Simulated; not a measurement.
The input (input.yaml):

```yaml
crystal:
  periodic: [false, false, false]
  atoms:
    - { symbol: "N", position_ang: [-0.631464, 1.193646, -0.963676] }
    - { symbol: B, position_ang: [0.171717, 0.340143, -0.236976] }
    - { symbol: B, position_ang: [1.22937, -0.780375, 0.007171] }
    - { symbol: C, position_ang: [-0.078983, -0.792629, 0.852834] }
    - { symbol: H, position_ang: [-0.369559, 1.624929, -1.84525] }
    - { symbol: H, position_ang: [-1.430035, 1.704778, -0.516956] }
    - { symbol: H, position_ang: [2.301774, -1.136591, 0.307506] }
    - { symbol: H, position_ang: [-1.054246, -1.229141, 0.449162] }
    - { symbol: H, position_ang: [-0.040584, -0.961426, 1.94698] }
basis:
  gaussian: { orbitals: STO-3G }
hamiltonian:
  xc: pbe0
md:
  timestep: 1.0
  n_steps: 266
  ensemble: nve
  temperature: 400.0
  initial_velocities: maxwell_boltzmann
  seed: 961818
  masses: [{ species: H, mass: 2.014 }]
```

Launched with:

```bash
$ dft run input.yaml --threads 1 --pin off --max-ram 2048MiB --backend cpu --events-out ev --progress --plain --runs-dir out
```

Hardware: 1 thread of Intel(R) Xeon(R) Platinum 8259CL CPU @ 2.50GHz (Skylake/Cascade Lake) (shared host).

**Question.** Roughly how long does this run take, and how much memory?

**Answer.** 9.9 min, with a peak of 0.1 GiB, for 267 ionic steps.
